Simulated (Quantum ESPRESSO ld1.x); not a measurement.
Task: This ld1.x (Quantum ESPRESSO 7.5) run is given with its output. Can the result be used, and if not, why?

```
 &input
    zed=23.0,
    iswitch=1,
    rel=1,
    lsd=1,
    dft='SLA-NOC',
    config='[Ar] 3d3 4s1.75 4f0.25',
    verbosity='high',
    prefix='ld1',
    max_out_wfc=37,
    file_charge='ld1.rho',
 /
```

```
     Program LD1 v.7.5 starts

     Message from routine scf:
     warning: at least one error in KS equations
     --------------------------- All-electron run ----------------------------

     scalar relativistic calculation

     atomic number is 23.00
     dft =SLA-NOC   lsd =1 sic =0 latt =0  beta=0.20 tr2=1.0E-14
     Exchange-correlation= SLA-NOC
                           (   1   0   0   0   0   0   0)
     mesh =1969 r(mesh) = 100.33412 a.u. xmin = -8.00 dx = 0.00800
     1 Ry =  13.60569312 eV, c = 137.03599908

     n l     nl                  e(Ry)          e(Ha)          e(eV)
     1 0     1S 1( 1.00)    -393.231413542    -196.615706771  -5350.1859390
     2 0     2S 1( 1.00)     -44.190333561     -22.095166780   -601.2401174
     2 1     2P 1( 3.00)     -36.956839158     -18.478419579   -502.8234124
     3 0     3S 1( 1.00)      -5.246197411      -2.623098705    -71.3781520
     3 1     3P 1( 3.00)      -3.345881841      -1.672940920    -45.5230415
     3 2     3D 1( 3.00)      -0.512285300      -0.256142650     -6.9699966
     4 0     4S 1( 1.00)      -0.439744983      -0.219872491     -5.9830353
     4 3     4F 1( 0.25)       0.000000000       0.000000000      0.0000000
     1 0     1S 2( 1.00)    -393.231225262    -196.615612631  -5350.1833773
     2 0     2S 2( 1.00)     -44.106532323     -22.053266161   -600.0999435
     2 1     2P 2( 3.00)     -36.891750988     -18.445875494   -501.9378427
     3 0     3S 2( 1.00)      -5.013515040      -2.506757520    -68.2123471
     3 1     3P 2( 3.00)      -3.114864126      -1.557432063    -42.3798854
     3 2     3D 2( 0.00)      -0.298867388      -0.149433694     -4.0662980
     4 0     4S 2( 0.75)      -0.339573575      -0.169786788     -4.6201339
     4 3     4F 2( 0.00)       0.000000000       0.000000000      0.0000000

     final scf error:  7.4E-15 reached in  34 iterations

     Etot =   -1890.449724 Ry,    -945.224862 Ha,  -25720.878809 eV
     Total magnetization:    3.50 Bohr mag.

     Ekin =    1909.557965 Ry,     954.778982 Ha,   25980.859667 eV
     Encl =   -4507.252292 Ry,   -2253.626146 Ha,  -61324.291511 eV
     Eh   =     789.784525 Ry,     394.892262 Ha,   10745.565874 eV
     Exc  =     -82.539921 Ry,     -41.269961 Ha,   -1123.012839 eV
```

Result: No. The residual met the threshold, but the solution is spurious: no bound state was found for the occupied 4f up in the last potential (the eigenvalue is printed as zero or positive), so the printed total energy is not to be used.

Cost: the run behind this lasted 0.85 s of wall time on one thread (processor not recorded).
